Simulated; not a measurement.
Reactions of ClFH$_{4}$OSi$_{2}$, SMILES `F[SiH2]O[SiH2]Cl`.

Gas-phase electronic energies from the program, PBE0-D4/def2-TZVP geometries. CCSD(T)/CBS is the MP2 limit (def2-TZVPP, def2-QZVPP) plus CCSD(T) − MP2 in def2-TZVPP, frozen cores. This one scheme is used for every species. def2 core potentials past Kr. For Ge, I outer-core shells are correlated without core-valence functions, which leaves a few kJ/mol of doubt a bond. Scalar relativity is left out up to krypton. One conformer a species, not always the lowest.

Question: Order these by ΔE at CCSD(T)/CBS, lowest first. (Best estimate.)
A. `F[SiH2]O[SiH2]Cl` + `CN[SiH3]` → `CN([SiH3])[SiH2]Cl` + `O[SiH2]F`
B. `F[SiH2]O[SiH2]Cl` + `CCC` → `F[SiH3]` + `CC(C)O[SiH2]Cl`
C. `F[SiH2]O[SiH2]Cl` + HI → `Cl[SiH2]I` + `O[SiH2]F`
D. `F[SiH2]O[SiH2]Cl` + `C[SiH](N)Cl` → `C[SiH2]O[SiH2]F` + `N[SiH](Cl)Cl`
E. `F[SiH2]O[SiH2]Cl` + `[OH][GeH3]` → `Cl[SiH2][O][GeH3]` + `O[SiH2]F`

Answer: E (-4.9 kJ/mol), D (+8.9 kJ/mol), C (+33.4 kJ/mol), A (+42.8 kJ/mol), B (+193.9 kJ/mol).

Largest T1 diagnostic: 0.011, for `[OH][GeH3]`.

Wall times of runs on species here: PBE0-D4/def2-TZVP vibrational analysis (13 runs), 3.6 s to 7.6 min each. They ran on 2 to 4 threads of various AMD EPYC, Arm Neoverse and Intel Xeon processors (where recorded), plus one NVIDIA H100 GPU for one of the runs. Some shared hosts and GPUs; development build.
